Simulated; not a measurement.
Someone proposes this structure and relaxes it. SeCl2 (intended: SMILES Cl[Se]Cl), positions of Se1 and Cl2 exchanged.

```xyz
3

Se     1.0426     1.2630    -0.4532
Cl     0.0486    -0.0436     0.9118
Cl    -1.0912    -1.2194    -0.4586
```
Charge 0, spin multiplicity 1.

### Question
Describe the outcome of relaxing it with PBE/def2-TZVP, restricted as run.

### Answer
After 6 energy evaluations the energy has fallen by 7.47 kcal/mol and it keeps the bonding that the shown geometry already has, which is not the intended one. The end point (Cs): minimum.

Final geometry:
```xyz
3

Se     1.1999     1.4337    -0.3411
Cl     0.0802     0.0125     0.7361
Cl    -1.2800    -1.4461    -0.3950
```

Another start of this set ends 48.9 kcal/mol lower at this level (the intended structure, SMILES Cl[Se]Cl; C2v). Bonds are judged by distance (1.2 times the sum of covalent radii, 1.32 for bridging hydrogen, 1.5 where pieces are held stiffly; atoms across a flat four-ring of two O, N, S or halogen bridges, and doubly bridged s-block atoms, are not joined).
